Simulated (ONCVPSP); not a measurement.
# neptunium ONCV: all-electron and pseudo phase curves

Np (Z = 93), optimised norm-conserving Vanderbilt (ONCV), made with ONCVPSP 4.0.1 (LDA (Perdew-Zunger), scalar-relativistic). Core [Xe] 4f14 5d10, reference 5f4 6s2 6p6 6d1 7s2. Waves: 6s+7s: rc 2.20 bohr, ncon 4, nbas 7, qcut 6.5 1/bohr, 2 projectors; 6p: rc 2.30 bohr, ncon 4, nbas 7, qcut 5.3 1/bohr, 3 projectors, debl 3.7 Ha; 6d: rc 4.00 bohr, ncon 3, nbas 8, qcut 3.6 1/bohr, 2 projectors, debl 0.9 Ha; 5f: rc 1.30 bohr, ncon 4, nbas 7, qcut 9.4 1/bohr, 1 projector. Local part: polynomial inside 0.95 bohr (lpopt 5, dvloc0 0 Ha). Core correction: Teter function, fcfact 3.5, rcfact 1.55.

The phase is arctan(r·R′/R) of the radial function R(r), unwrapped; energies in Ha, scanned from -3 to 5 Ha. A pole is an energy at which the radial function vanishes at the test radius. The pseudo phase is shifted by a multiple of π to meet the all-electron one at the reference energy, and phase errors are pseudo minus all-electron; the curves can meet again beyond the range given. Levels narrower than the energy grid can be missing from the lists of poles. Where the grid stepped over a known ghost or core level, its pole and its step of π were put in at the level’s energy.

Q: For each channel, where are the poles, and over which energies does the pseudopotential scatter like the atom?

A:

```json
{"channel": "s", "radius (bohr)": "2.24", "reference energy (Ha)": "-0.16", "poles, all-electron": "-1.54, 4.14", "poles, pseudo": "-1.54, 3.90", "unbroken range about the reference energy with phases within 0.05 rad": "below 4.5", "phase error 1 Ha above the reference energy (rad)": "-0.003"}
{"channel": "p", "radius (bohr)": "2.33", "reference energy (Ha)": "-0.89", "poles, all-electron": "-0.33", "poles, pseudo": "-1.41, -0.33", "unbroken range about the reference energy with phases within 0.05 rad": "above -1.4", "phase error 1 Ha above the reference energy (rad)": "+0.000"}
{"channel": "d", "radius (bohr)": "4.07", "reference energy (Ha)": "-0.09", "poles, all-electron": "0.05, 1.44, 3.69", "poles, pseudo": "0.05, 1.44, 3.55", "unbroken range about the reference energy with phases within 0.05 rad": "below 2.2", "phase error 1 Ha above the reference energy (rad)": "+0.000"}
{"channel": "f", "radius (bohr)": "1.32", "reference energy (Ha)": "-0.16", "poles, all-electron": "2.20", "poles, pseudo": "2.23", "unbroken range about the reference energy with phases within 0.05 rad": "the whole range", "phase error 1 Ha above the reference energy (rad)": "+0.001"}
```

Note: ghosts flagged at negative energy: s at -524.3 eV, p at -38.4 eV, d at -118.1 eV; GHOST(+) flagged for s at 138.1 eV. A true bound ghost makes a file unfit for plane-wave use.

Phases in the p channel:

```csv
E (Ha),all-electron,pseudo
-2.98,1.296,4.438
-2.76,1.272,4.414
-2.54,1.241,4.383
-2.32,1.199,4.340
-2.10,1.136,4.277
-1.88,1.035,4.176
-1.66,0.843,3.982
-1.44,0.394,3.510
-1.22,-0.490,-0.489
-1.00,-1.099,-1.099
-0.78,-1.354,-1.354
-0.56,-1.484,-1.484
-0.34,-1.567,-1.567
-0.12,-1.628,-1.628
0.10,-1.681,-1.681
0.32,-1.732,-1.732
0.54,-1.787,-1.787
0.76,-1.855,-1.854
0.98,-1.945,-1.945
1.20,-2.082,-2.082
1.42,-2.321,-2.321
1.64,-2.772,-2.772
1.86,-3.435,-3.435
2.08,-3.935,-3.935
2.30,-4.199,-4.199
2.52,-4.346,-4.346
2.74,-4.436,-4.436
2.96,-4.497,-4.497
3.18,-4.542,-4.542
3.40,-4.576,-4.576
3.62,-4.604,-4.604
3.84,-4.627,-4.627
4.06,-4.646,-4.646
4.28,-4.663,-4.663
4.50,-4.679,-4.679
4.72,-4.693,-4.693
4.94,-4.707,-4.707
```

The phases are scanned on a grid, which can step over a narrow ghost, so a range of agreement may be shorter than given.

Cost: the ONCVPSP run behind this took 4 s on one thread (processor not recorded).
